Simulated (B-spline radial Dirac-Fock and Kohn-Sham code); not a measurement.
Calculated with a radial atomic solver, using Dirac-Fock (average of configuration) total-energy differences with a finite nucleus, the Breit interaction including its frequency dependence, and self-energy and vacuum-polarisation corrections. Correlation energy is missing from these numbers.

**Question.** Identify the element and charge state from the binding energies below (tabulated ground configuration; the least bound level is included).

| level | binding energy (eV) |
| --- | --- |
| K | 42120.3 |
| L1 | 6972.9 |
| L2 | 6573.0 |
| M2 | 1472.7 |
| M5 | 1064.0 |
| N1 | 441.4 |
| N6,7 | 123.4 |

**Answer.** Pr⁸⁺: Z = 59 with 51 electrons, [Kr] 4d10 4f1 5s2 5p2. The hydrogen-like estimate √(E/Ry) = 55.6 for the K level lies 3.4 below Z (screening lowers it, relativity raises it); the outermost level, at 123.4 eV, fixes the charge.

**Question.** Identify the element and charge state from the binding energies below (tabulated ground configuration; the least bound level is included).

| level | binding energy (eV) |
| --- | --- |
| 1s | 150368.1 |
| 2s | 30395.3 |
| 3s | 8827.2 |
| 4s | 3203.7 |
| 4p1/2 | 2995.7 |
| 4d3/2 | 2239.9 |
| 5p | 1304.2 |

**Answer.** No³⁵⁺: Z = 102 with 67 electrons, [Kr] 4d10 4f14 5s2 5p5. The hydrogen-like estimate √(E/Ry) = 105.1 for the K level lies 3.1 above Z (screening lowers it, relativity raises it); the outermost level, at 1304.2 eV, fixes the charge.
